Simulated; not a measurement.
Question: These are the eigenvalues of the occupied orbitals of an atom or ion with whole-number occupations (hartree). Method: non-relativistic Kohn-Sham, TPSS, spin-polarised, spherical densities, point nucleus; meta-GGA in the generalised Kohn-Sham scheme; computed with a radial shooting solver on a logarithmic mesh with Libxc functionals.

| orbital | eigenvalue |
|---|---|
| 1s | -3992.642 |
| 2s | -921.2603 |
| 2p | -904.5595 |

Which element is it, and in what charge state? The configuration may be excited. Open shells, if any, are filled with parallel spins first.

Answer: Z = 92, uranium, charge +82: U82+ in [Ne]. The list shows which subshells hold electrons but not how many an open one holds; the 1s level, -3992.6 hartree, gives Z - s = 89.4 by -(Z - s)^2/2, which with screening narrows Z to a few neighbours, and the depths of the outer levels then fix element, charge and occupations together.

Time and hardware: the run behind this took 0.07 s (wall time) on one thread (processor not recorded).
